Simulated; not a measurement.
## Abstraction of Cl: C2H2Cl2Si + SnH3 → C2H2ClSi + SnH3Cl

Species: C2H2Cl2Si `C#C[SiH](Cl)Cl`, singlet; SnH3 `[SnH3]`, doublet; C2H2ClSi `C#C[SiH]Cl`, doublet; SnH3Cl `[Cl][SnH3]`, singlet. A radical takes Cl: the energy is the difference in strength between the Si–Cl bond broken and the Sn–Cl bond made.

Shapes, held fixed at every level: PBE0-D4/def2-TZVP. Programs: an electronic-structure code. The zero-point and thermal change to 298 K, harmonic and unscaled (PBE0-D4/def2-TZVP), is +0.4 kJ/mol.

```
               level                    kind  ΔH(298 K) (kJ/mol)  less CCSD(T)/def2-TZVPP
    SPW92/def2-TZVPP                     LDA               +68.0                     -7.5
   PBE-D4/def2-TZVPP                     GGA               +62.0                    -13.5
r2SCAN-D4/def2-TZVPP                meta-GGA               +65.4                    -10.1
 BHLYP-D4/def2-TZVPP           global hybrid               +70.0                     -5.5
  PBE0-D4/def2-TZVPP           global hybrid               +66.5                     -9.0
  wB97X-V/def2-TZVPP  range-separated hybrid               +69.7                     -5.8
  CCSD(T)/def2-TZVPP   coupled cluster or CI               +75.5                      0.0
```

The highest level, CCSD(T)/def2-TZVPP, gives ΔH(298 K) = +75.5 kJ/mol; the levels span +62.0 to +75.5. The column of differences is taken from that level and isn't an error. No measured value is set beside it here. Spin contamination: C2H2ClSi (⟨S²⟩ up to 0.83). Open shells run unrestricted. For atoms past krypton def2 sets carry core potentials with scalar relativity. Outer-core shells of Sn are correlated, in sets that cover them unevenly. CCSD(T)/def2-TZVPP lies outside the range of all other levels here, so it shouldn't be taken on trust.

Timing: 32 timed runs behind this (inputs of 4 to 7 atoms) took 0.55 s to 4.8 min of wall time each (median 6 s), on 2 threads (processor not recorded). For example: PBE-D4/def2-TZVPP single point (4 runs), 1.1 to 6 s each; BHLYP-D4/def2-TZVPP single point (4 runs), 1.1 to 9.5 s each; wB97X-V/def2-TZVPP single point (4 runs), 2.9 to 23 s each; CCSD(T)/def2-TZVPP single point (4 runs), 5.5 s to 3.6 min each. The times give a sense of scale, and aren't a controlled comparison. The program was a development build.
